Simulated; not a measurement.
Program: an electronic-structure code.

input.yaml

```yaml
crystal:
  periodic: [false, false, false]
  atoms:
    - { symbol: "N", position_ang: [-0.206571, 0.512743, 1.31068] }
    - { symbol: C, position_ang: [0.862662, -0.066217, 0.558092] }
    - { symbol: O, position_ang: [2.064793, -0.221354, 0.912308] }
    - { symbol: Si, position_ang: [-0.096773, -0.548956, -1.087187] }
    - { symbol: F, position_ang: [-1.50014, 0.362244, -0.764142] }
    - { symbol: H, position_ang: [0.020824, 1.215144, 2.059952] }
    - { symbol: H, position_ang: [-1.024318, 0.7081, 0.604468] }
    - { symbol: H, position_ang: [0.470626, -0.062536, -2.34611] }
    - { symbol: H, position_ang: [-0.502502, -1.945468, -1.26536] }
basis:
  gaussian: { orbitals: STO-3G }
hamiltonian:
  xc: pbe
  dispersion: d4
neb:
  order_check: false
  images: 9
  f_tol: 0.05
  max_iterations: 8
  initial_path: idpp
  max_displacement: 0.02
  optimiser: cg
  final_atoms:
    - { symbol: "N", position_ang: [-0.04058519, 0.88922293, 1.11161957] }
    - { symbol: C, position_ang: [0.85207039, -0.0889307, 0.56936622] }
    - { symbol: O, position_ang: [1.94181801, -0.49855876, 1.05896471] }
    - { symbol: Si, position_ang: [-0.08866854, -0.52913133, -1.09773259] }
    - { symbol: F, position_ang: [-1.56451871, 0.21645018, -0.68643638] }
    - { symbol: H, position_ang: [-0.98469397, 0.79706639, 0.55857573] }
    - { symbol: H, position_ang: [-0.0579453, 1.03499973, 2.15352887] }
    - { symbol: H, position_ang: [0.38889088, 0.07966007, -2.34188036] }
    - { symbol: H, position_ang: [-0.35776657, -1.94707851, -1.34330476] }
```

Command:

```bash
$ dft run input.yaml --threads 1 --pin off --max-ram 2048MiB --backend cpu --events-out ev --progress --plain --runs-dir out
```

Problem. Does this input run?

Solution. The program refused the input.

```
Error: YAML parse error: error: line 25 column 14: unknown variant `cg`, expected one of quadratic_models, fire, lbfgs
  --> <input>:25:14
   |
23 |   initial_path: idpp
24 |   max_displacement: 0.02
25 |   optimiser: cg
   |              ^ unknown variant `cg`, expected one of quadratic_models, fire, lbfgs
26 |   final_atoms:
27 |     - { symbol: "N", position_ang: [-0.04058519, 0.88922293, 1.11161957] }
```

Time and hardware: the PBE-D4/STO-3G path search behind this (9 atoms in its input) lasted 0.01 s of wall time on one thread of Arm Neoverse V2. The host was shared with other jobs. The program was a development build.
